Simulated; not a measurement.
```yaml
crystal:
  periodic: [false, false, false]
  atoms:
    - {symbol: C, position_ang: [-0.427677, 0.258802, -1.384328]}
    - {symbol: C, position_ang: [0.352400, 0.152693, -0.078401]}
    - {symbol: C, position_ang: [-0.237819, 1.045947, 1.007437]}
    - {symbol: Ga, position_ang: [0.603786, -1.724499, 0.519933]}
    - {symbol: H, position_ang: [-1.464131, -0.071100, -1.260144]}
    - {symbol: H, position_ang: [-0.465349, 1.295375, -1.740129]}
    - {symbol: H, position_ang: [0.012375, -0.348470, -2.179177]}
    - {symbol: H, position_ang: [1.381818, 0.492753, -0.271931]}
    - {symbol: H, position_ang: [-0.272900, 2.092954, 0.683323]}
    - {symbol: H, position_ang: [0.338907, 1.005413, 1.934782]}
    - {symbol: H, position_ang: [-1.264843, 0.755538, 1.251172]}
    - {symbol: H, position_ang: [0.613618, -2.902782, -0.528288]}
    - {symbol: H, position_ang: [0.829805, -2.052634, 2.045741]}
basis:
  gaussian: {orbitals: def2-SVPD}
hamiltonian: {xc: {name: BLYP}, pseudopotentials: {relativity: none}}
```

```sh
$ dft run in.yaml --threads 4 --pin off --events-out ev --progress --plain --max-ram 10444MiB
```

Output, abridged:

```
Functional definition: BLYP
1498 factors; their error is unknown
mean field evaluation 1: about -55610.4045 eV, gradient 8.1e1 eV
mean field evaluation 2: about -55511.8632 eV, gradient 1.8e2 eV
mean field evaluation 4: about -55625.5297 eV, gradient 1.4e1 eV
mean field evaluation 8: about -55625.9625 eV, gradient 2.7e-1 eV
mean field evaluation 16: about -55625.8939 eV, gradient 2.2e-4 eV
mean field -55625.89386378 eV, -2044.2138949088 hartree, gradient 2.2e-5 eV, S^2 0.000000; 0 other end points of the search recorded, 0 dependent functions left out
reference -55625.89428932 eV, -2044.2139105470 hartree; 29, 29 occupied and 141, 141 virtual orbitals, 1498 factors
Total energy: -55625.89428932 eV, -2044.2139105470 hartree
```

Hardware: 4 threads of an Arm Neoverse V2 on a shared host. Wall time 1.8 s, peak host memory 0.23 GiB.
